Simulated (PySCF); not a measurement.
## How methods differ on the ionisation energy of Rn⁶⁹⁺

Rn⁶⁹⁺ [Ne] 3s2 3p5 [3p1/2^2 3p3/2^3, M_J = 3/2] → Rn⁷⁰⁺ [Ne] 3s2 3p4 [3p1/2^2 3p3/2^2, M_J = 2], as a difference of total energies. All numbers are calculated (PySCF 2.14, the two-component X2C-1e Hamiltonian, in an uncontracted even-tempered set (17 s from 25 bohr⁻², ratio 2.4; 15 p from 32 bohr⁻², ratio 2.4; 4 d from 110 bohr⁻², ratio 2.6; 4 f from 170 bohr⁻², ratio 2.6)). Correlated levels: 1s2 frozen; the 50 highest virtual spinors dropped. "Screened" scales the spin-orbit matrix elements by Boettger's factors to mimic the two-electron term; Breit and QED terms are absent.

```csv
method,ionisation energy (eV)
GHF (spin-free),8613.7
GMP2 (spin-free),8615.0
GHF (screened spin-orbit),8413.0
GMP2 (screened spin-orbit),8414.3
```

Breit and QED terms and the two-electron picture change are absent.

The spin-free rows relax to the high-spin LS determinant and lack the spin-orbit shift.

The labels give the starting determinants; with spin-orbit coupling the two ends relaxed to ⟨J²⟩ = 3.75, ⟨L²⟩ = 2.09, ⟨S²⟩ = 0.84 and ⟨J²⟩ = 6.00, ⟨L²⟩ = 3.36, ⟨S²⟩ = 1.43.

For comparison: 8410 ± 50 eV (theoretical estimate listed by NIST; NIST Atomic Spectra Database, ionization energies).
